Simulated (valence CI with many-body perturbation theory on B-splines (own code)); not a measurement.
# E1 line list for Ts102+

Level of theory: relativistic CI+MBPT: five valence electrons over a frozen Dirac-Fock core [Ne], radial functions for each j: 9 s, 9 p, 8 d, 6 f, 3 g, 1 h, with the one-electron correlation potential Σ1 (screened to all orders), the two-electron term Σ2, the three-electron term Σ3, Breit, model QED; selected single and double excitations, second order for the rest (own B-spline code, finite nucleus).

The last digits are not significant, and no measured levels were compared; by estimate large intervals hold to a few tenths of a per cent, small ones and those within an open d or f shell to about a per cent. Among the levels kept, up to 630 cm⁻¹ of a level comes from second order outside the variational space, and about a tenth of that is noise between levels of different J, which matters for small intervals. The start configuration was taken from a lighter ion of the sequence.

Lines 1 to 50 of 222 in falling wavelength, among levels below 409.33 Ry, chosen from the strongest by gf and those to the six lowest levels. Wavelengths and rates use the calculated energies. Electric multipoles are in the length gauge, E1 and E2 with the static RPA response of the core. Weak lines are less certain than strong ones. Lines between different terms over intervals too small for the method are left out, as are lines whose strength nearly cancels.

Levels are named by their leading jj configuration (3d3/2^4 stands for four electrons in 3d with j = 3/2), which in mixed levels can hold well under half, so a name can repeat and another be missing. Letters in brackets count levels of one name in rising energy.

```
λ vac (Å)                               Upper                               Lower   A (s⁻¹)  S (a.u.)
    53.89  (3s 3p1/2^2 3p3/2 3d3/2) J=5/2 [a]  (3s^2 3p1/2 3p3/2 3d3/2) J=3/2 [b]  3.80e+09  1.76e-03
    49.79          (3s 3p1/2^2 3d3/2^2) J=5/2          (3s^2 3p1/2 3d3/2^2) J=3/2  1.27e+10  4.66e-03
    44.34  (3s 3p1/2^2 3p3/2 3d3/2) J=3/2 [b]  (3s^2 3p1/2 3p3/2 3d3/2) J=3/2 [b]  8.96e+09  1.54e-03
    44.18      (3s 3p1/2^2 3p3/2 3d3/2) J=7/2  (3s^2 3p1/2 3p3/2 3d3/2) J=5/2 [b]  1.99e+10  6.79e-03
    40.78          (3s 3p1/2^2 3d3/2^2) J=1/2          (3s^2 3p1/2 3d3/2^2) J=1/2  5.05e+10  3.38e-03
    40.22  (3s 3p1/2^2 3p3/2 3d3/2) J=1/2 [b]  (3s^2 3p1/2 3p3/2 3d3/2) J=1/2 [b]  2.12e+10  1.36e-03
    39.00  (3s 3p1/2^2 3p3/2 3d3/2) J=5/2 [b]  (3s^2 3p1/2 3p3/2 3d3/2) J=5/2 [b]  6.37e+09  1.12e-03
    38.85      (3s 3p1/2^2 3p3/2 3d5/2) J=9/2      (3s^2 3p1/2 3p3/2 3d5/2) J=9/2  2.78e+10  8.04e-03
    38.55  (3s 3p1/2^2 3p3/2 3d5/2) J=7/2 [a]  (3s^2 3p1/2 3p3/2 3d5/2) J=7/2 [b]  2.05e+10  4.63e-03
    38.15          (3s 3p1/2^2 3d3/2^2) J=3/2          (3s^2 3p1/2 3d3/2^2) J=5/2  1.78e+10  1.95e-03
    38.13          (3s 3p1/2^2 3p3/2^2) J=5/2          (3s^2 3p1/2 3p3/2^2) J=5/2  2.57e+10  4.22e-03
    37.86  (3s 3p1/2^2 3p3/2 3d3/2) J=5/2 [a]      (3s^2 3p1/2 3p3/2 3d3/2) J=7/2  6.09e+09  9.80e-04
    37.57  (3s 3p1/2^2 3p3/2 3d5/2) J=7/2 [a]  (3s^2 3p1/2 3p3/2 3d5/2) J=5/2 [b]  3.20e+10  6.70e-03
    36.83          (3s^2 3p1/2 3d3/2^2) J=5/2  (3s^2 3p1/2 3p3/2 3d3/2) J=3/2 [b]  8.61e+09  1.27e-03
    36.72      (3s 3p1/2^2 3p3/2 3d5/2) J=9/2  (3s^2 3p1/2 3p3/2 3d5/2) J=7/2 [a]  5.76e+10  1.41e-02
    36.63  (3s 3p1/2^2 3p3/2 3d3/2) J=3/2 [a]  (3s^2 3p1/2 3p3/2 3d3/2) J=1/2 [a]  9.32e+09  9.04e-04
    36.62  (3s 3p1/2^2 3p3/2 3d3/2) J=3/2 [a]  (3s^2 3p1/2 3p3/2 3d3/2) J=3/2 [a]  1.81e+10  1.76e-03
    36.53          (3s 3p1/2^2 3p3/2^2) J=3/2          (3s^2 3p1/2 3p3/2^2) J=1/2  6.24e+07  6.00e-06
    36.36          (3s 3p1/2^2 3p3/2^2) J=5/2          (3s^2 3p1/2 3p3/2^2) J=3/2  4.52e+10  6.44e-03
    36.33  (3s 3p1/2^2 3p3/2 3d5/2) J=5/2 [a]  (3s^2 3p1/2 3p3/2 3d5/2) J=5/2 [a]  4.08e+10  5.79e-03
    35.98          (3s 3p1/2^2 3d3/2^2) J=5/2          (3s^2 3p1/2 3d3/2^2) J=5/2  4.09e+10  5.64e-03
    35.97  (3s 3p1/2^2 3p3/2 3d5/2) J=7/2 [b]  (3s^2 3p1/2 3p3/2 3d5/2) J=7/2 [b]  8.30e+09  1.53e-03
    35.93  (3s 3p1/2^2 3p3/2 3d3/2) J=1/2 [a]  (3s^2 3p1/2 3p3/2 3d3/2) J=1/2 [a]  3.60e+10  1.65e-03
    35.93  (3s 3p1/2^2 3p3/2 3d3/2) J=1/2 [a]  (3s^2 3p1/2 3p3/2 3d3/2) J=3/2 [a]  3.43e+10  1.57e-03
    35.84  (3s 3p1/2^2 3p3/2 3d3/2) J=5/2 [a]  (3s^2 3p1/2 3p3/2 3d3/2) J=5/2 [a]  4.11e+10  5.61e-03
    35.67      (3s 3p1/2^2 3p3/2 3d3/2) J=7/2      (3s^2 3p1/2 3p3/2 3d3/2) J=7/2  4.22e+10  7.57e-03
    35.67  (3s 3p1/2^2 3p3/2 3d5/2) J=5/2 [a]  (3s^2 3p1/2 3p3/2 3d5/2) J=3/2 [a]  5.60e+10  7.52e-03
    35.58  (3s 3p1/2^2 3p3/2 3d3/2) J=3/2 [a]  (3s^2 3p1/2 3p3/2 3d3/2) J=5/2 [a]  3.41e+10  3.03e-03
    35.44          (3s 3p1/2^2 3p3/2^2) J=1/2          (3s^2 3p1/2 3p3/2^2) J=1/2  8.15e+10  3.58e-03
    35.12  (3s 3p1/2^2 3p3/2 3d5/2) J=7/2 [b]  (3s^2 3p1/2 3p3/2 3d5/2) J=5/2 [b]  2.10e+10  3.58e-03
    35.06      (3s 3p1/2^2 3p3/2 3d5/2) J=1/2  (3s^2 3p1/2 3p3/2 3d5/2) J=3/2 [b]  7.76e+10  3.30e-03
    34.97  (3s 3p1/2^2 3p3/2 3d5/2) J=3/2 [b]      (3s^2 3p1/2 3p3/2 3d5/2) J=1/2  4.90e+10  4.13e-03
    34.73  (3s 3p1/2^2 3p3/2 3d5/2) J=3/2 [b]  (3s^2 3p1/2 3p3/2 3d5/2) J=3/2 [b]  6.49e+10  5.37e-03
    34.03  (3s 3p1/2^2 3p3/2 3d5/2) J=3/2 [a]  (3s^2 3p1/2 3p3/2 3d5/2) J=5/2 [a]  7.81e+10  6.07e-03
    33.87      (3s 3p1/2^2 3p3/2 3d3/2) J=7/2  (3s^2 3p1/2 3p3/2 3d3/2) J=5/2 [a]  1.18e+10  1.82e-03
    33.84  (3s 3p1/2^2 3p3/2 3d3/2) J=1/2 [a]          (3s 3p1/2^2 3p3/2^2) J=1/2  2.88e+10  1.10e-03
    33.77          (3s^2 3p1/2 3d3/2^2) J=5/2  (3s^2 3p1/2 3p3/2 3d3/2) J=5/2 [b]  3.10e+10  3.54e-03
    33.76  (3s 3p1/2^2 3p3/2 3d5/2) J=7/2 [a]      (3s^2 3p1/2 3p3/2 3d5/2) J=9/2  1.97e+10  2.99e-03
    33.72  (3s 3p1/2^2 3p3/2 3d3/2) J=5/2 [a]          (3s 3p1/2^2 3p3/2^2) J=3/2  3.44e+10  3.91e-03
    33.60  (3s 3p1/2^2 3p3/2 3d5/2) J=5/2 [b]  (3s^2 3p1/2 3p3/2 3d5/2) J=7/2 [b]  5.78e+10  6.49e-03
    33.53          (3s 3p1/2^2 3p3/2^2) J=3/2          (3s^2 3p1/2 3p3/2^2) J=5/2  6.52e+10  4.85e-03
    33.48  (3s 3p1/2^2 3p3/2 3d3/2) J=3/2 [a]          (3s 3p1/2^2 3p3/2^2) J=3/2  2.21e+10  1.63e-03
    33.45  (3s 3p1/2^2 3p3/2 3d5/2) J=3/2 [a]  (3s^2 3p1/2 3p3/2 3d5/2) J=3/2 [a]  2.12e+10  1.56e-03
    33.40  (3s^2 3p1/2 3p3/2 3d3/2) J=3/2 [a]          (3s^2 3p1/2 3p3/2^2) J=1/2  9.76e+09  7.18e-04
    33.40  (3s^2 3p1/2 3p3/2 3d3/2) J=1/2 [a]          (3s^2 3p1/2 3p3/2^2) J=1/2  2.44e+10  8.98e-04
    33.13          (3s 3p1/2^2 3d3/2^2) J=3/2  (3s 3p1/2^2 3p3/2 3d3/2) J=5/2 [b]  9.93e+10  7.13e-03
    32.85  (3s 3p1/2^2 3p3/2 3d5/2) J=5/2 [b]  (3s^2 3p1/2 3p3/2 3d5/2) J=5/2 [b]  3.91e+10  4.11e-03
    32.71  (3s^2 3p1/2 3d3/2 3d5/2) J=7/2 [a]  (3s^2 3p1/2 3p3/2 3d5/2) J=7/2 [b]  1.54e+10  2.12e-03
    32.21  (3s 3p1/2^2 3p3/2 3d3/2) J=5/2 [b]      (3s^2 3p1/2 3p3/2 3d3/2) J=7/2  1.05e+11  1.04e-02
    32.17  (3s 3p1/2^2 3p3/2 3d3/2) J=3/2 [b]  (3s^2 3p1/2 3p3/2 3d3/2) J=1/2 [a]  3.31e+10  2.17e-03
```

Timing: the run behind this took 2.4 min of wall time on one thread of Intel Xeon Platinum 8559C (Emerald Rapids). The host was shared with other jobs.
